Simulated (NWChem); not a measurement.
```tsv
	SMILES	formula	geometry optimised at
A	O=C(O)[Si@H](O)F	CH3FO3Si	PBE-D3(BJ)/def2-SVP
B	[SiH3][Al]([Cl])[Cl]	AlSiH3Cl2	B3LYP/6-31G* (spherical d)
C	[OH][ZrH2][OH]	ZrH4O2	PBE0/def2-SVP
D	ClC(Cl)(Cl)Br	CBrCl3	PBE0/def2-SVP
```

Problem. Rank by dipole moment, lowest first, as NWChem gives it at OLYP/def2-SVP; def2 core potentials past Kr. Flexible species stand in one conformer each, which need not be the lowest.

Solution. D (0.03 D), B (1.44 D), A (2.14 D), C (3.48 D)
